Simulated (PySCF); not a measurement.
# A survey of $^{29}$Si NMR shifts

- structure optimised with GFN2-xTB
- shieldings: GIAO PBE0/pcSseg-1
- run in PySCF 2.14
- no relativistic terms, in vacuum, rapidly exchanging positions averaged, single conformer

Shieldings were converted by a linear fit to measured shifts: $^{29}$Si (scatter 8.9 ppm rms, 25.8 ppm with the 6 outliers that the fit left out vs TMS, solution or neat liquid). Occasional misses reach two or three times the rms, and more in compound classes unlike the fitted ones.

Question: Give the $^{29}$Si shifts of `C[C@H]1[SiH2]C=C1C#CC(N)=O`, `FC(F)(F)OC[SiH2]O[SiH3]`, `O=[P@H]1CC=C([SiH3])C1`, `C[SiH2]C#C[SiH2]N([SiH3])[SiH3]`, `O=[P@@H]1C=C([SiH3])CC1`, `C#C[C@@H]1[SiH2]CCO[C@@H]1C#N`.

Answer: 
```
                                                 compound                                       environment  δ (ppm)
                               C[C@H]1[SiH2]C=C1C#CC(N)=O  silicon bonded to 2 C, 2 H, in a 4-membered ring    -39.2
[F:1][C:2]([F:3])([F:4])[O:5][CH2:6][SiH2:7][O:8][SiH3:9]                  Si7: silicon bonded to C, O, 2 H    -33.7
[F:1][C:2]([F:3])([F:4])[O:5][CH2:6][SiH2:7][O:8][SiH3:9]                     Si9: silicon bonded to O, 3 H    -39.2
                                   O=[P@H]1CC=C([SiH3])C1                          silicon bonded to C, 3 H    -67.6
[CH3:1][SiH2:2][C:3]#[C:4][SiH2:5][N:6]([SiH3:7])[SiH3:8]              Si7/8: silicon bonded to N, 3 H (×2)    -46.3
[CH3:1][SiH2:2][C:3]#[C:4][SiH2:5][N:6]([SiH3:7])[SiH3:8]                  Si5: silicon bonded to C, N, 2 H    -47.9
[CH3:1][SiH2:2][C:3]#[C:4][SiH2:5][N:6]([SiH3:7])[SiH3:8]                   Si2: silicon bonded to 2 C, 2 H    -64.3
                                  O=[P@@H]1C=C([SiH3])CC1                          silicon bonded to C, 3 H    -68.1
                            C#C[C@@H]1[SiH2]CCO[C@@H]1C#N  silicon bonded to 2 C, 2 H, in a 6-membered ring    -46.8
```

Timing: 6 timed runs behind this (PBE0/pcSseg-1 NMR shielding; inputs of 16 to 21 atoms) needed 23 to 75 s of wall time each (median 42 s), on one thread of various Arm Neoverse processors (where recorded). Some hosts were shared, so the times are rough.
